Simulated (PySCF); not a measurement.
Input for PySCF:
```python
from pyscf import gto, scf, dft

mol = gto.M(
    atom='''
Br   -0.89420503    1.58532861    0.04894498
C     0.00008981   -0.00042773    0.01522418
Br   -0.92646503   -1.56696295   -0.03942971
Br    1.82065466   -0.01829233   -0.01212513
''',
    basis='pcseg-1',
    charge=1,
    verbose=4,
    symmetry=True,
)

mf = dft.RKS(mol)
mf.xc = 'pbe'
mf = mf.density_fit(auxbasis='def2-universal-jkfit')
mf.kernel()
mf.analyze()
```

### Question
Estimate the number of basis functions that PySCF with DF-PBE/pcseg-1 returns for this input.

### Answer
95

### Question
What HOMO-LUMO gap does DF-PBE/pcseg-1 give?

### Answer
2.39 eV

### Question
What is the computed HOMO energy (DF-PBE/pcseg-1)?

### Answer
-12.84 eV

### Question
Roughly what does it cost on one core?

### Answer
very roughly 12 core-seconds.
